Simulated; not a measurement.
Problem. The mean radii <r> (bohr) of the occupied orbitals of an atom or ion are listed with their occupations. Method: non-relativistic Kohn-Sham, LB94 model potential, spin-polarised, spherical densities, point nucleus; computed with a radial shooting solver on a logarithmic mesh with Libxc functionals.

| orbital | occ. | <r> |
|---|---|---|
| 1s up | 1 | 0.01679 |
| 1s down | 1 | 0.01679 |
| 2s up | 1 | 0.07021 |
| 2s down | 1 | 0.07021 |
| 2p up | 3 | 0.05920 |
| 2p down | 3 | 0.05920 |
| 3s up | 1 | 0.1721 |
| 3s down | 1 | 0.1722 |
| 3p up | 3 | 0.1630 |
| 3p down | 3 | 0.1631 |
| 3d up | 5 | 0.1411 |
| 3d down | 5 | 0.1411 |
| 4s up | 1 | 0.3331 |
| 4s down | 1 | 0.3329 |
| 4p up | 3 | 0.3277 |
| 4p down | 2 | 0.3274 |

Name the element and its charge. Open shells, if any, are filled with parallel spins first.

Solution. Z = 90, thorium, charge +55: Th55+ in [Ar] 3d10 4s2 4p5. The 1s radius gives Z: for a bare nucleus <r> = 1.5/Z, 0.01667 bohr for Z = 90, and screening makes it slightly larger (0.01679 here). The occupations add up to 35, and the charge is Z minus that.

Time and hardware: the run behind this took 0.14 s of wall time on one thread (processor not recorded).
